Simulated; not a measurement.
Values are calculated unless marked as measured or tabulated.
Cn, 112 electrons, occupied as [Rn] 5f13.5 6d10 7s2 7p0.5 (fractional occupations, a model configuration). Level of theory: Dirac Kohn-Sham, PBE, spin-unpolarised, spherical densities, point nucleus; open shells are shared between the two j in proportion to 2j + 1 (a radial shooting solver on a logarithmic mesh with Libxc functionals).

Spin-orbit splittings of the eigenvalues, e(l+1/2) - e(l-1/2), with zeta = 2 splitting/(2l+1) and mean radii in bohr:

| shell | occ. | splitting (eV) | zeta (eV) | <r> j=l-1/2 | <r> j=l+1/2 |
|---|---|---|---|---|---|
| 2p | 6 | 10910 | 7272 | 0.03114 | 0.04462 |
| 3p | 6 | 2638 | 1759 | 0.09848 | 0.1225 |
| 3d | 10 | 447.3 | 178.9 | 0.1044 | 0.1109 |
| 4p | 6 | 751.2 | 500.8 | 0.2243 | 0.2682 |
| 4d | 10 | 120.4 | 48.14 | 0.2595 | 0.2711 |
| 4f | 14 | 35.39 | 10.11 | 0.2504 | 0.2558 |
| 5p | 6 | 214.9 | 143.3 | 0.4604 | 0.5463 |
| 5d | 10 | 30.24 | 12.09 | 0.5776 | 0.6030 |
| 5f | 13.5 | 6.384 | 1.824 | 0.6993 | 0.7159 |
| 6p | 6 | 44.97 | 29.98 | 0.9875 | 1.222 |
| 6d | 10 | 3.390 | 1.356 | 1.622 | 1.764 |
| 7p | 0.5 | 2.485 | 1.657 | 3.172 | 5.064 |

Run time: the run behind this took 0.33 s on one thread (processor not recorded).
